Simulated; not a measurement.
Values are calculated unless marked as measured or tabulated.
The protactinium ion Pa43+, configuration [Kr] 4d10 4f2.

Level of theory: scalar-relativistic Kohn-Sham, LB94 model potential, spin-polarised, spherical densities, finite nucleus; open shells are filled with parallel spins first (spin-orbit coupling, left out, can overturn this in heavy ions); Fermi nuclear charge, rms radius 5.6995 fm (a radial shooting solver on a logarithmic mesh with Libxc functionals).

Energy parts (Ry):
| part | energy |
|---|---|
| kinetic | 61392.6041 |
| electron-nucleus | -124978.8570 |
| Hartree | 12260.5836 |
(The LB94 potential has no energy functional, so no total or exchange-correlation energy is given.)

Orbitals (lengths in bohr, moments of r in powers of bohr):
[
 {"orbital": "1s down", "occ.": "1", "eigenvalue (Ry)": "-8460.858", "<r^4>": "2.065e-07"},
 {"orbital": "1s up", "occ.": "1", "eigenvalue (Ry)": "-8460.858", "<r^4>": "2.065e-07"},
 {"orbital": "2s down", "occ.": "1", "eigenvalue (Ry)": "-1689.480", "<r^4>": "0.00002840"},
 {"orbital": "2s up", "occ.": "1", "eigenvalue (Ry)": "-1689.471", "<r^4>": "0.00002840"},
 {"orbital": "2p down", "occ.": "3", "eigenvalue (Ry)": "-1432.990", "<r^4>": "0.00002554"},
 {"orbital": "2p up", "occ.": "3", "eigenvalue (Ry)": "-1432.983", "<r^4>": "0.00002554"},
 {"orbital": "3s up", "occ.": "1", "eigenvalue (Ry)": "-527.6245", "<r^4>": "0.0009767"},
 {"orbital": "3s down", "occ.": "1", "eigenvalue (Ry)": "-527.6023", "<r^4>": "0.0009754"},
 {"orbital": "3p up", "occ.": "3", "eigenvalue (Ry)": "-455.9420", "<r^4>": "0.001140"},
 {"orbital": "3p down", "occ.": "3", "eigenvalue (Ry)": "-455.9045", "<r^4>": "0.001138"},
 {"orbital": "3d up", "occ.": "5", "eigenvalue (Ry)": "-393.0937", "<r^4>": "0.0008678"},
 {"orbital": "3d down", "occ.": "5", "eigenvalue (Ry)": "-393.0740", "<r^4>": "0.0008660"},
 {"orbital": "4s up", "occ.": "1", "eigenvalue (Ry)": "-223.1474", "<r^4>": "0.01635"},
 {"orbital": "4s down", "occ.": "1", "eigenvalue (Ry)": "-222.8072", "<r^4>": "0.01638"},
 {"orbital": "4p up", "occ.": "3", "eigenvalue (Ry)": "-198.0419", "<r^4>": "0.02081"},
 {"orbital": "4p down", "occ.": "3", "eigenvalue (Ry)": "-197.7235", "<r^4>": "0.02085"},
 {"orbital": "4d up", "occ.": "5", "eigenvalue (Ry)": "-173.5306", "<r^4>": "0.02256"},
 {"orbital": "4d down", "occ.": "5", "eigenvalue (Ry)": "-173.2172", "<r^4>": "0.02263"},
 {"orbital": "4f up", "occ.": "2", "eigenvalue (Ry)": "-150.0172", "<r^4>": "0.01787"},
 {"orbital": "4f down", "occ.": "0", "eigenvalue (Ry)": "-149.7172", "<r^4>": "0.01791"}
]

The highest occupied level is 4f up at -2041.1 eV. Summed over all electrons, <r^2> = 2.863 bohr^2, which gives a Langevin (diamagnetic) susceptibility term of -2.27 x 10^-6 cm^3/mol. The electron density at the nucleus is 6.299e+06 e/bohr^3 (large components only). The density falls to 0.001 e/bohr^3 at r = 0.95 bohr. For comparison, the ionisation energy in NIST's Atomic Spectra Database is 2060 eV (theoretical). In exact Kohn-Sham theory the highest level is minus the ionisation energy, but local and semilocal functionals leave it too shallow, through self-interaction and a potential that decays too fast; potentials with the right tail come closer. The spin density at the nucleus is -6.13 e/bohr^3 (1s 0.10, 2s 3.68, 3s -45.20, 4s 35.29). Spin moment in Bohr magnetons: 2.

Timing: the run behind this took 0.21 s of wall time on one thread (processor not recorded).
